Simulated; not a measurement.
`CN1C=CC(=C/C=C/c2scc[s+]2)C=C1`. Total charge 1; singlet. Geometry PBE-D4/def2-SVP; atoms count from 1.

```xyz
27

C     2.9204    0.0920   -4.3851
N     1.8876    0.0289   -3.3448
C     2.2093    0.2704   -2.0333
C     1.2754    0.1690   -1.0267
C    -0.0830   -0.1970   -1.3079
C    -1.1115   -0.3132   -0.3289
C    -0.9711   -0.1000    1.0383
C    -2.0249   -0.2154    1.9652
C    -1.9115   -0.0092    3.3423
S    -0.4252    0.4152    4.1682
C    -1.1160    0.4867    5.7678
C    -2.4421    0.2199    5.8771
S    -3.2918   -0.1584    4.4044
C    -0.3697   -0.4460   -2.6901
C     0.6026   -0.3309   -3.6591
H     3.4413   -0.8831   -4.4763
H     2.4545    0.3458   -5.3543
H     3.6577    0.8751   -4.1302
H     3.2537    0.5515   -1.8379
H     1.6051    0.3850   -0.0017
H    -2.1100   -0.5949   -0.7023
H     0.0227    0.1793    1.4329
H    -3.0240   -0.4867    1.5860
H    -0.4473    0.7398    6.6027
H    -3.0150    0.2239    6.8152
H    -1.3857   -0.7308   -2.9988
H     0.3985   -0.5169   -4.7229
```

Question: Estimate the Mulliken populations from the PBE0/def2-TZVP orbitals of the program.

Answer: 
| atom | charge (e) |
| --- | --- |
| C1 | -0.33 |
| N2 | 0.08 |
| C3 | -0.07 |
| C4 | -0.18 |
| C5 | 0.24 |
| C6 | -0.30 |
| C7 | 0.06 |
| C8 | -0.31 |
| C9 | 0.16 |
| S10 | 0.10 |
| C11 | -0.16 |
| C12 | -0.17 |
| S13 | 0.14 |
| C14 | -0.18 |
| C15 | -0.07 |
| H16 | 0.18 |
| H17 | 0.17 |
| H18 | 0.17 |
| H19 | 0.18 |
| H20 | 0.14 |
| H21 | 0.13 |
| H22 | 0.12 |
| H23 | 0.15 |
| H24 | 0.19 |
| H25 | 0.19 |
| H26 | 0.17 |
| H27 | 0.18 |
Mulliken values depend strongly on the basis.

Question: And the Mayer bond orders between heavy atoms (over 0.3)?

Answer: C1–N2 0.90 (1.47 Å); N2–C3 1.22 (1.37 Å); N2–C15 1.23 (1.37 Å); C3–C4 1.62 (1.38 Å); C4–C5 1.23 (1.43 Å); C5–C6 1.23 (1.42 Å); C5–C14 1.22 (1.43 Å); C6–C7 1.47 (1.39 Å); C7–C8 1.31 (1.41 Å); C8–C9 1.40 (1.40 Å); C9–S10 1.21 (1.75 Å); C9–S13 1.22 (1.75 Å); S10–C11 1.16 (1.74 Å); C11–C12 1.82 (1.36 Å); C12–S13 1.16 (1.74 Å); C14–C15 1.60 (1.38 Å).
